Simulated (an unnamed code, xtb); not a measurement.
One start, two levels: [SiF3Cl2]−, start shape: trigonal bipyramidal, trans F/F.

```xyz
6

Si    -0.0042     0.0584    -0.0536
F      0.5453     1.2231     1.1723
F     -0.5536    -1.1063    -1.2795
F     -0.0980     1.3664    -1.2542
Cl    -1.7985    -0.4344     1.2188
Cl     1.9091    -1.1071     0.1962
```
Charge -1, spin multiplicity 1.

With GFN2-xTB in xtb the first stationary point (minimum) lies 18.8 kcal/mol below the start; the intended bonds are there, in a shape that is trigonal bipyramidal, trans F/F; point group C2v.

Problem. What does PBE-D3(BJ)/def2-TZVPD, restricted (unnamed code) give from the same start?

Solution. The same connectivity: the first stationary point (minimum) lies 14.3 kcal/mol below the start; the intended bonds are there, in a shape that is trigonal bipyramidal, trans F/F; point group C2v.
Bond lengths (Å): Si1–F2 1.669, Si1–F3 1.669, Si1–F4 1.641, Si1–Cl5 2.160, Si1–Cl6 2.160; angles (°): F2–Si1–F3 176.4, F2–Si1–F4 91.8, F2–Si1–Cl5 89.2, F2–Si1–Cl6 89.2, F3–Si1–F4 91.8, F3–Si1–Cl5 89.2, F3–Si1–Cl6 89.2, F4–Si1–Cl5 118.1, F4–Si1–Cl6 118.1, Cl5–Si1–Cl6 123.8. PBE-D3(BJ): Another start of this set ends 2.46 kcal/mol lower at this level (trigonal bipyramidal, trans Cl/Cl; that end against this one: Cl–Si 2.24 against 2.16 Å; F–Si 1.62 against 1.64/1.67 Å; sorted bond angles differing by up to 56°; D3h). Bonds are judged by distance (1.2 times the sum of covalent radii, 1.32 for bridging hydrogen, 1.5 where pieces are held stiffly; atoms across a flat four-ring of two O, N, S or halogen bridges, and doubly bridged s-block atoms, are not joined).
